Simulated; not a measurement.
The numbers below are computed, except where a source is named.
Am, 95 electrons, occupied as [Rn] 5f7 7s2. Level of theory: Dirac Kohn-Sham, SOGGA, spin-unpolarised, spherical densities, finite nucleus; open shells fill j = l - 1/2 first; Fermi nuclear charge, rms radius 5.9048 fm (a radial shooting solver on a logarithmic mesh with Libxc functionals).

Spin-orbit splittings of the eigenvalues, e(l+1/2) - e(l-1/2), with zeta = 2 splitting/(2l+1) and mean radii in bohr:

shell  occ.  splitting (eV)  zeta (eV)  <r> j=l-1/2  <r> j=l+1/2
2p        6            4492       2995      0.04334      0.05398
3p        6            1044      695.7       0.1314       0.1505
3d       10           208.0      83.19       0.1295       0.1351
4p        6           276.6      184.4       0.3015       0.3389
4d       10           50.35      20.14       0.3342       0.3452
4f       14           13.48      3.852       0.3314       0.3367
5p        6           68.08      45.39       0.6495       0.7294
5d       10           10.13      4.051       0.8096       0.8378
5f        7           1.136     0.3245        1.353        1.425
6p        6           10.55      7.030        1.560        1.828
6d        0          0.4023     0.1609        3.519        3.910
7p        0          0.5225     0.3483        5.592        6.737

Time and hardware: the calculation behind this took 0.31 s of wall time on one thread (processor not recorded).
